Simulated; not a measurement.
All-electron atom: La2+ in [Xe] 5d1.

All-electron calculation, scalar-relativistic Kohn-Sham, r2SCAN, spin-polarised, spherical densities, finite nucleus; open shells are filled with parallel spins first (spin-orbit coupling, left out, can overturn this in heavy ions); meta-GGA in the generalised Kohn-Sham scheme; Fermi nuclear charge, rms radius 4.855 fm. Program: a radial shooting solver on a logarithmic mesh with Libxc functionals.

Energy parts (hartree):
part                       energy
total                  -8493.3608
kinetic                 8983.8119
electron-nucleus      -20527.0085
Hartree                 3253.2250
exchange-correlation    -203.3892

Orbitals (lengths in bohr, moments of r in powers of bohr; <r^-3> diverges for s and p1/2; r(90%) holds 90 % of the orbital's charge):
orbital	occ.	eigenvalue (hartree)	<r^-3>	<r^4>	r(90%)
1s up	1	-1426.845	-	1.921e-06	0.0452
1s down	1	-1426.845	-	1.921e-06	0.0452
2s up	1	-228.2286	-	0.0003188	0.166
2s down	1	-228.2266	-	0.0003188	0.166
2p up	3	-204.4830	7488	0.0002331	0.153
2p down	3	-204.4817	7488	0.0002331	0.153
3s up	1	-49.44769	-	0.01300	0.418
3s down	1	-49.44737	-	0.01300	0.418
3p up	3	-41.82070	1492	0.01363	0.424
3p down	3	-41.82021	1492	0.01362	0.424
3d up	5	-30.87398	203.8	0.01147	0.406
3d down	5	-30.87274	203.8	0.01147	0.406
4s up	1	-10.46385	-	0.3386	0.939
4s down	1	-10.46151	-	0.3389	0.939
4p up	3	-7.96862	314.8	0.4452	1.01
4p down	3	-7.96658	314.7	0.4455	1.01
4d up	5	-4.34618	35.40	0.7636	1.15
4d down	5	-4.34413	35.39	0.7628	1.15
5s up	1	-1.93435	-	11.11	2.25
5s down	1	-1.92053	-	10.88	2.24
5p up	3	-1.31395	45.46	19.98	2.61
5p down	3	-1.29164	46.73	19.20	2.58
5d up	1	-0.54162	3.010	94.63	3.87
5d down	0	-0.49347	3.290	89.20	3.79

The highest occupied level is 5d up at -14.738 eV. The electron density at the nucleus is 3.646e+05 e/bohr^3 (large components only). The spin density at the nucleus is -2.246 e/bohr^3 (1s 0.019, 2s -0.196, 3s 0.022, 4s 0.314, 5s -2.405). Spin moment in Bohr magnetons: 1. For comparison, the ionisation energy in NIST's Atomic Spectra Database is 19.177 eV (measured). In exact Kohn-Sham theory the highest level is minus the ionisation energy, but local and semilocal functionals leave it too shallow, through self-interaction and a potential that decays too fast; potentials with the right tail come closer. Summed over all electrons, <r^2> = 47.44 bohr^2, which gives a Langevin (diamagnetic) susceptibility term of -37.6 x 10^-6 cm^3/mol.

The calculation behind this took 0.19 s on one thread (processor not recorded).
